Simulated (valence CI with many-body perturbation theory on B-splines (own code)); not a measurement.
# Cm LVI: calculated level list

Computed by valence CI with perturbative core correlation (CI+MBPT): five valence electrons over a frozen Dirac-Fock core [Kr], radial functions for each j: 7 s, 7 p, 8 d, 6 f, 4 g, 1 h, with the one-electron correlation potential Σ1 (screened to all orders), the two-electron term Σ2, the three-electron term Σ3, Breit, model QED; selected single and double excitations, second order for the rest, scaled by the run's own slope (own B-spline code, finite nucleus).

The last digits are not significant, and no measured levels were compared; by estimate large intervals hold to a few tenths of a per cent, small ones and those within an open d or f shell to about a per cent. Excitations out of the core, of the other parity, are not computed and may begin above about 198 eV (a cautious bound); beyond it only levels of the ground parity were kept, without lifetimes.

Levels 1 to 37 of 37, with energies above the lowest level, (4d3/2^4 4d5/2) J=5/2. "Leading %" is the weight of the configuration and term that name the level; weights of strongly mixed levels are sums over their largest components and can fall short. In the jj column 3d3/2^4 stands for four electrons in 3d with j = 3/2.

```tsv
No.	Configuration	Term	J	E (eV)	Leading %	g	Second component	Leading jj
1	4d5	2D	5/2	0.00	27	1.234	22 % 4d5 4P	4d3/2^4 4d5/2 (99 %)
2	4d5	6S	5/2	63.81	30	1.322	23 % 4d5 4P	4d3/2^3 4d5/2^2 (98 %)
3	4d5	4G	7/2	70.19	29	1.170	25 % 4d5 2F	4d3/2^3 4d5/2^2 (100 %)
4	4d5	4D	3/2	71.19	37	1.119	26 % 4d5 4P	4d3/2^3 4d5/2^2 (99 %)
5	4d5	2H	11/2	71.50	47	1.092	28 % 4d5 4G	4d3/2^3 4d5/2^2 (99 %)
6	4d5	2G	9/2	74.34	36	1.129	23 % 4d5 4F	4d3/2^3 4d5/2^2 (99 %)
7	4d5	2D	5/2	76.50	40	1.121	22 % 4d5 2F	4d3/2^3 4d5/2^2 (98 %)
8	4d5	2F	7/2	78.70	40	1.058	37 % 4d5 2G	4d3/2^3 4d5/2^2 (99 %)
9	4d5	2S	1/2	79.03	36	1.715	33 % 4d5 4P	4d3/2^3 4d5/2^2 (97 %)
10	4d5	2D	3/2	89.20	66	0.808	16 % 4d5 4F	4d3/2^3 4d5/2^2 (97 %)
11	4d5	6S	5/2	133.20	39	1.342	25 % 4d5 4G	4d3/2^2 4d5/2^3 (98 %)
12	4d5	4D	7/2	138.43	52	1.210	43 % 4d5 4G	4d3/2^2 4d5/2^3 (100 %)
13	4d5	4G	11/2	139.17	51	1.095	48 % 4d5 2I	4d3/2^2 4d5/2^3 (100 %)
14	4d5	4G	9/2	140.02	65	1.143	34 % 4d5 2G	4d3/2^2 4d5/2^3 (99 %)
15	4d5	4D	1/2	142.35	79	0.413	19 % 4d5 2S	4d3/2^2 4d5/2^3 (99 %)
16	4d5	2I	13/2	142.50	100	1.069		4d3/2^2 4d5/2^3 (100 %)
17	4d5	4P	3/2	143.48	54	1.158	36 % 4d5 4F	4d3/2^2 4d5/2^3 (99 %)
18	4d5	2F	5/2	143.90	42	1.020	33 % 4d5 4D	4d3/2^2 4d5/2^3 (99 %)
19	4d5	2H	9/2	147.32	52	1.103	47 % 4d5 4F	4d3/2^2 4d5/2^3 (100 %)
20	4d5	2G	7/2	148.48	61	0.983	36 % 4d5 2F	4d3/2^2 4d5/2^3 (100 %)
21	4d5	2D	3/2	149.30	81	0.866	18 % 4d5 4D	4d3/2^2 4d5/2^3 (97 %)
22	4d5	4F	5/2	149.31	66	1.053	26 % 4d5 2D	4d3/2^2 4d5/2^3 (99 %)
23	4d5	4P	1/2	152.90	50	1.738	44 % 4d5 2P	4d3/2^2 4d5/2^3 (96 %)
24	4d5	2G	7/2	153.39	49	1.028	31 % 4d5 2F	4d3/2^2 4d5/2^3 (99 %)
25	4d5	2G	9/2	158.16	81	1.103	10 % 4d5 2H	4d3/2^2 4d5/2^3 (99 %)
26	4d5	2P	3/2	165.84	74	1.179	23 % 4d5 2D	4d3/2^2 4d5/2^3 (99 %)
27	4d5	2D	5/2	168.65	82	1.176	9 % 4d5 2F	4d3/2^2 4d5/2^3 (98 %)
28	4d5	4P	5/2	209.11	33	1.263	25 % 4d5 2F	4d3/2 4d5/2^4 (98 %)
29	4d5	2F	7/2	214.60	28	1.181	26 % 4d5 4F	4d3/2 4d5/2^4 (99 %)
30	4d5	4D	3/2	215.95	33	1.028	27 % 4d5 2D	4d3/2 4d5/2^4 (99 %)
31	4d5	2H	11/2	215.99	53	1.075	26 % 4d5 2I	4d3/2 4d5/2^4 (99 %)
32	4d5	2G	9/2	219.31	48	1.118	20 % 4d5 4F	4d3/2 4d5/2^4 (99 %)
33	4d5	2D	5/2	221.74	55	1.109	23 % 4d5 2F	4d3/2 4d5/2^4 (98 %)
34	4d5	2G	7/2	223.61	47	1.026	37 % 4d5 2F	4d3/2 4d5/2^4 (99 %)
35	4d5	2S	1/2	226.46	40	1.438	38 % 4d5 2P	4d3/2 4d5/2^4 (97 %)
36	4d5	2D	3/2	236.03	73	0.847	15 % 4d5 2P	4d3/2 4d5/2^4 (98 %)
37	4d5	2D	5/2	289.65	34	1.166	24 % 4d5 2F	4d5/2^5 (99 %)
```

The ionisation energy to 4d4 3P_0 of the next ion comes out as 3361.6 eV (NIST: 3360 ± 5 eV (theoretical)). All 37 levels together are meant to be complete up to 197.51 eV.

The calculation behind this needed 6.5 min (wall time) on one thread of Intel Xeon at 2.3 GHz. The host was shared with other jobs.
